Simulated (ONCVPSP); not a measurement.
## Varying the ONCV potential for xenon

Base potential:

```
Element                 : Xe (Z = 54)
Generator               : ONCVPSP 4.0.1
Type                    : optimised norm-conserving Vanderbilt (ONCV)
Functional              : Wu-Cohen
Relativity              : scalar-relativistic
Frozen core             : [Kr] 4d10
Valence charge          : 8
Reference configuration : 5s2 5p6
Partial waves           : 5s: rc 1.75 bohr, ncon 3, nbas 6, qcut 3.9 1/bohr, 2 projectors, debl 1.2 Ha; 5p: rc 1.65 bohr, ncon 4, nbas 7, qcut 5.5 1/bohr, 1 projector; d scattering state at 0.46 Ha: rc 1.85 bohr, ncon 4, nbas 7, qcut 4.8 1/bohr, 2 projectors, debl 0.4 Ha
Local potential         : polynomial inside 1.30 bohr (lpopt 5, dvloc0 -1 Ha)
Core correction         : none
```

Cutoffs, loose and tight: the cutoffs (Ha) at which the residual kinetic energy of the hardest occupied pseudo-wave falls to 1 and 0.1 mHa per electron. They do not see the model core or the augmentation charge, which bear on the density cutoff. Test errors are all-electron minus pseudo excitation energies from the reference, over the configurations 5s2 5p5; 5s2 5p4; 5s2 5p3; 5s1 5p6. A dash means not determined; rows that change the core or the reference have their own tests.

For the base: The cutoffs count occupied waves only; projector 2 of the d channel, the hardest unoccupied one, needs 50 Ha at the loose tolerance.

A true bound ghost makes a file unfit for plane-wave use even where its test errors are small: the radial tests pick states by their node count and pass the ghost by.

| change | outcome | cutoff, loose | cutoff, tight | bound ghosts | GHOST(+) flags above zero | largest test error (meV) |
| --- | --- | --- | --- | --- | --- | --- |
| base | generated | 15 Ha | 48 Ha | s, p, d | d | 4 of 4 tests not solved or not reliable |
| p: qcut 3.6 | generated | 15 Ha | 33 Ha | s, p, d | d | 4 of 4 tests not solved or not reliable |
| s: qcut 5.4; p: qcut 7.6; d: qcut 6.6 | failed: ERROR pspot: first pseudo wave function has node, program will stop | – | – | – | – | – |
| functional PBE | generated | 14 Ha | 48 Ha | s, p, d | d | 4 of 4 tests not solved or not reliable |
| core correction Teter function, fcfact 1.75, rcfact 1.4 | generated | 15 Ha | 48 Ha | s, p, d | d | 4 of 4 tests not solved or not reliable |
| d: rc 1.52 | generated | 15 Ha | 48 Ha | s, p, d | d | 4 of 4 tests not solved or not reliable |

Task: What comes out with this change to the base: local potential polynomial inside 1.30 bohr (lpopt 5, dvloc0 4 Ha)?

Result: outcome: generated; cutoff, loose: 15 Ha; cutoff, tight: 48 Ha; bound ghosts: d; GHOST(+) flags above zero: s, p, d; largest test error (meV): +48.

Task: What comes out with this change to the base: s: rc 2.16?

Result: outcome: generated; cutoff, loose: 9.5 Ha; cutoff, tight: 48 Ha; bound ghosts: s, p, d; GHOST(+) flags above zero: d; largest test error (meV): 4 of 4 tests not solved or not reliable.

Timing: 8 timed runs behind this (1 unconverged or failed) lasted 0.22 to 3.1 s of wall time each (median 2.8 s), on one thread (processor not recorded).
